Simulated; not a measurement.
`B[SiH](S)[SiH2]C` + `CBNC` → `BN(C)BC` + `C[SiH2][SiH2]S`  (cleavage of the B–Si bond)

Gas-phase electronic energies from the program, PBE0-D4/def2-TZVP geometries. CBS: MP2 limit from def2 TZ/QZ plus the TZ coupled-cluster correction, frozen cores. Each species was taken in one conformer, which may not be the lowest.

`B[SiH](S)[SiH2]C`:

Z-matrix (Å, degrees):
```
Si
S 1 2.161
Si 1 2.361 2 108.6
B 1 1.987 2 114.9 3 117.3
H 1 1.488 2 104.4 3 -116.3
H 2 1.344 1 94.3 3 -75.8
C 3 1.876 1 109.7 2 49.0
H 3 1.490 1 107.7 2 -71.3
H 3 1.492 1 110.6 2 171.1
H 4 1.197 1 121.2 2 -31.1
H 4 1.196 1 120.5 2 155.6
H 7 1.092 3 111.1 1 63.0
H 7 1.092 3 110.2 1 -57.0
H 7 1.092 3 110.8 1 -176.7
```

`CBNC`:

```xyz
12

C     1.832   -0.387    0.696
B     0.394    0.222    0.537
N    -0.454   -0.158   -0.496
C    -1.790    0.326   -0.747
H     2.096   -1.122   -0.071
H     1.937   -0.870    1.674
H     2.588    0.405    0.677
H    -0.024    1.044    1.310
H    -0.135   -0.846   -1.162
H    -2.050    1.059    0.016
H    -1.868    0.809   -1.726
H    -2.527   -0.482   -0.709
```

`BN(C)BC`:

Cartesian coordinates in Å:
```
B 1.956 0.701 -0.058
N 0.659 0.144 -0.137
C 0.328 -0.779 -1.221
B -0.331 0.484 0.842
C -1.792 -0.068 0.839
H 2.772 0.407 -0.886
H 2.214 1.452 0.832
H -0.505 -0.402 -1.818
H 1.191 -0.906 -1.873
H 0.045 -1.759 -0.830
H 0.010 1.251 1.695
H -2.038 -0.473 1.827
H -2.026 -0.823 0.087
H -2.484 0.772 0.701
```

`C[SiH2][SiH2]S`:

Z-matrix (Å, degrees):
```
C
Si 1 1.874
H 1 1.092 2 110.7
H 1 1.092 2 110.9 3 -120.2
H 1 1.092 2 110.2 3 119.5
Si 2 2.339 1 110.4 3 -64.2
H 2 1.492 1 110.5 3 177.5
H 2 1.491 1 111.1 3 58.2
S 6 2.151 2 109.3 1 -58.0
H 6 1.487 2 111.9 1 56.2
H 6 1.489 2 112.3 1 178.1
H 9 1.344 6 94.8 2 -54.2
```

```
           species  MP2/def2-TZVPP energy (Eh)
`B[SiH](S)[SiH2]C`                 -1043.95558
            `CBNC`                  -160.30520
         `BN(C)BC`                  -185.69049
  `C[SiH2][SiH2]S`                 -1018.61834
```

(1) Work out ΔE.

Largest T1 diagnostic among the species: 0.013.

## Answers

(1) ΔE = (-185.69049) + (-1018.61834) − (-1043.95558) − (-160.30520) = -0.04805 Eh = -126.2 kJ/mol. CCSD(T)/CBS gives -118.9 kJ/mol.

From PBE to PBE0 (25 % exact exchange), in def2-TZVPP and without D4, ΔE moves by −5.6 kJ/mol.

Wall times of runs on species here (12 to 14 atoms): PBE0-D4/def2-TZVPP single point (4 runs), 3.1 to 5.5 s each; PBE0-D4/def2-TZVP relaxation (4 runs), 22 to 64 s each; CCSD(T)/def2-TZVPP single point (4 runs), 2.1 to 19 min each; PBE0-D4/def2-TZVP vibrational analysis (2 runs), 2.6 to 3.1 min each. They ran on 2 to 4 threads of Arm Neoverse V1 (where recorded). Some hosts were shared with other jobs. The program was a development build.
